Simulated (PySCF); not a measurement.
How PBE and PBE0 compare on the dipole moment of molecules with a metal or metalloid centre.

Values in D, from PySCF. Where two bases are given, the first is that of PBE. PBE0 is a level with its own limits.

```json
[
 {"system": "Ge(Me)(NH2)3 singlet", "basis": "def2-TZVP", "PBE": "2.13", "PBE0": "2.23", "PBE − PBE0": "-0.10"},
 {"system": "Al(Me)(OH)2(OH2) singlet", "basis": "def2-TZVP", "PBE": "0.76", "PBE0": "0.73", "PBE − PBE0": "0.03"},
 {"system": "Ga(OH)3(NH3) singlet", "basis": "def2-TZVP", "PBE": "3.24", "PBE0": "3.26", "PBE − PBE0": "-0.01"},
 {"system": "Ge(H)3(OEt) singlet", "basis": "def2-TZVP", "PBE": "0.88", "PBE0": "0.99", "PBE − PBE0": "-0.11"},
 {"system": "Sn(H)3(NH2) singlet", "basis": "def2-TZVP", "PBE": "1.11", "PBE0": "1.16", "PBE − PBE0": "-0.05"},
 {"system": "Ga(Et)(NH2)(NMe2) singlet", "basis": "def2-SVP", "PBE": "0.79", "PBE0": "0.83", "PBE − PBE0": "-0.05"},
 {"system": "Zn(NH2)(SiH3) singlet", "basis": "def2-TZVP", "PBE": "1.14", "PBE0": "1.12", "PBE − PBE0": "0.02"},
 {"system": "Sn(OH)(NH2)3 singlet", "basis": "def2-TZVP", "PBE": "1.17", "PBE0": "1.23", "PBE − PBE0": "-0.06"},
 {"system": "Ti(Br)4 singlet", "basis": "def2-TZVP", "PBE": "0.00", "PBE0": "0.00", "PBE − PBE0": "0.00"},
 {"system": "Al(OH)2(OEt) singlet", "basis": "def2-TZVP", "PBE": "0.32", "PBE0": "0.34", "PBE − PBE0": "-0.02"},
 {"system": "In(H)2(OSiH3) singlet", "basis": "def2-TZVP", "PBE": "2.52", "PBE0": "2.67", "PBE − PBE0": "-0.15"},
 {"system": "Si(CCH)(Me)(OMe)2 singlet", "basis": "def2-SVP", "PBE": "1.17", "PBE0": "1.34", "PBE − PBE0": "-0.17"},
 {"system": "CB(C)[N](C)[GeH3] singlet", "basis": "def2-SVP", "PBE": "1.03", "PBE0": "1.02", "PBE − PBE0": "0.01"},
 {"system": "OB(O)O[Si](Cl)(Cl)Cl singlet", "basis": "def2-TZVP", "PBE": "1.65", "PBE0": "1.72", "PBE − PBE0": "-0.07"},
 {"system": "Ge(NMe2)2 singlet", "basis": "def2-SVP", "PBE": "1.55", "PBE0": "1.45", "PBE − PBE0": "0.11"},
 {"system": "Se(NH2)(GeH3) singlet", "basis": "def2-TZVP", "PBE": "1.80", "PBE0": "1.95", "PBE − PBE0": "-0.15"},
 {"system": "Cl[Si](Cl)(Cl)c1ccc([Si](Cl)(Cl)Cl)cc1 singlet", "basis": "def2-SVP", "PBE": "0.01", "PBE0": "0.01", "PBE − PBE0": "0.00"},
 {"system": "Cl[Si](Cl)(Cl)[SiH2][GeH3] singlet", "basis": "def2-TZVP", "PBE": "1.70", "PBE0": "1.82", "PBE − PBE0": "-0.12"},
 {"system": "Al2(mu-NH2)2(F)4 singlet", "basis": "def2-TZVP", "PBE": "0.01", "PBE0": "0.01", "PBE − PBE0": "0.00"},
 {"system": "Si(H)2(Me)(OtBu) singlet", "basis": "def2-SVP", "PBE": "0.75", "PBE0": "0.81", "PBE − PBE0": "-0.06"},
 {"system": "Ge(H)(OEt)2(NH2) singlet", "basis": "def2-SVP", "PBE": "0.89", "PBE0": "0.89", "PBE − PBE0": "0.00"},
 {"system": "Si(H)2(F)(Br) singlet", "basis": "def2-TZVP", "PBE": "1.26", "PBE0": "1.38", "PBE − PBE0": "-0.13"},
 {"system": "B(Cl)(OH)(NH2) singlet", "basis": "def2-TZVP", "PBE": "1.15", "PBE0": "1.13", "PBE − PBE0": "0.02"},
 {"system": "CC(=O)[SiH2]C[SiH3] singlet", "basis": "def2-TZVP", "PBE": "2.07", "PBE0": "2.22", "PBE − PBE0": "-0.15"}
]
```

The mean difference from PBE0 is -0.05 D (median -0.05) and the mean absolute one 0.07 D (median 0.05); PBE lies above in 6 and below in 18 of 24 cases. It is closest for Al2(mu-NH2)2(F)4 singlet (0.00), Ti(Br)4 singlet (0.00), Ge(H)(OEt)2(NH2) singlet (0.00) and furthest off for Si(CCH)(Me)(OMe)2 singlet (-0.17), CC(=O)[SiH2]C[SiH3] singlet (-0.15), Se(NH2)(GeH3) singlet (-0.15).
